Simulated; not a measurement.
Results of a calculation; reference values are marked as such.
Problem. Species: Lr2+. Configuration: [Rn] 5f13 7s1 7p1 (not the ground configuration). Level of theory: scalar-relativistic Kohn-Sham, SCAN, spin-polarised, spherical densities, finite nucleus; open shells are filled with parallel spins first (spin-orbit coupling, left out, can overturn this in heavy ions); meta-GGA in the generalised Kohn-Sham scheme; Fermi nuclear charge, rms radius 5.95 fm (estimated from 0.836 A^(1/3) + 0.57 fm) (a radial shooting solver on a logarithmic mesh with Libxc functionals). Some entries of the table are withheld. Estimate them.

orbital  occ.  eigenvalue (hartree)  r(max) (bohr)
1s up       1             -5656.765       0.006490
1s down     1             -5656.764       0.006490
2s up       1             -1109.172        0.04012
2s down     1             -1109.171        0.04012
2p up       3             -878.5353        0.03565
2p down     3             -878.5342        0.03565
3s up       1             -291.1694         0.1146
3s down     1             -291.1638         0.1146
3p up       3             -228.5541         0.1204
3p down     3             -228.5474         0.1204
3d up       5             -183.4051        0.09927
3d down     5             -183.3987        0.09927
4s up       1             -79.92590         0.2543
4s down     1             -79.92094         0.2543
4p up       3             -59.53155         0.2774
4p down     3             -59.52732         0.2774
4d up       5             -42.24156         0.2799
4d down     5             -42.23615         0.2799
4f up       7             -25.15074         0.2387
4f down     7             -25.14225         0.2387
5s up       1             -19.48931         0.5145
5s down     1             -19.46570         0.5144
5p up       3             -12.91560         0.5794
5p down     3             -12.88533         0.5791
5d up       5              -6.88575         0.6419
5d down     5              -6.85235         0.6415
6s up       1              -3.49953          1.070
6s down     1              -3.47441          1.070
6p up       3              -1.97235          1.302
6p down     3              -1.94385          1.300
5f up       7              -1.38993            (1)
5f down     6              -1.35978            (2)
7s up       1              -0.81027          2.588
7p up       1              -0.51920          3.308

Solution. 
(1) 5f up r(max) (bohr): 0.7569
(2) 5f down r(max) (bohr): 0.7578

Timing: the run behind this needed 0.44 s (wall time) on one thread (processor not recorded).
